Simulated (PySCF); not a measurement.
C₃H₅BN₂.
SMILES: `C(#[N+][BH3-])CC#N`

Level of theory: PBE0-D3(BJ)/def2-SVP geometry optimisation, gas phase in PySCF 2.14.0.

Take the most abundant isotopes and a rigid rotor. 

(1) What are A, B and C (MHz)?

(2) Classify the top.

(3) What does the inertial defect say?

(4) Which types of transition are allowed, and where do some lines up to J = 2 fall?

## Answers

(1) Ia = 38.43, Ib = 332.11, Ic = 363.16 u·Å²; 505379 MHz·u·Å²/I gives A = 13152, B = 1522, C = 1392 MHz.

(2) A near-prolate asymmetric top; Ray's κ = -0.978.

(3) Not planar: Δ = Ic − Ia − Ib = -7.38 u·Å². For a rigid frame Δ = −2 Σ m c², so Σ m c² = 3.69 u·Å² lies off the ab plane, practically all of it from hydrogen. The atom farthest from that plane is 1.06 Å away.

(4) The dipole components are |μa| = 3.66 D, |μb| = 4.56 D, |μc| = 0.00 D. The squared components, which scale the intensities, stand as 0.64 : 1.00 : 0.00 (a : b : c). Some lines, for components of 0.1 D or more:

```tsv
type	branch	J(Ka,Kc)	MHz	lower level (cm⁻¹)
a	Q	2(1,1) ← 2(1,2)	390	0.675
a	R	1(0,1) ← 0(0,0)	2913	0.000
a	R	2(1,2) ← 1(1,1)	5697	0.485
a	R	2(0,2) ← 1(0,1)	5826	0.097
a	R	2(1,1) ← 1(1,0)	5957	0.489
b	Q	1(1,0) ← 1(0,1)	11760	0.097
b	Q	2(1,1) ← 2(0,2)	11891	0.291
b	R	1(1,1) ← 0(0,0)	14543	0.000
b	R	2(1,2) ← 1(0,1)	17326	0.097
b	Q	2(2,0) ← 2(1,1)	34891	0.688
b	Q	2(2,1) ← 2(1,2)	35280	0.675
b	R	2(2,1) ← 1(1,0)	40846	0.489
b	R	2(2,0) ← 1(1,1)	40978	0.485
```

No frequency check. Constants of a rigid frame at the computed geometry: no zero-point averaging, no centrifugal distortion. A rigid rotor knows nothing of internal rotation, which can split or shift real lines. Quadrupole hyperfine structure (11B, 14N) is left out.

Hardware: one thread, Arm Neoverse N1 (aarch64), shared host with 64 logical CPUs at a one-minute load of 61. Cost: 47 s of wall time, 0.44 GiB resident at most. That covers the optimisation of the geometry.
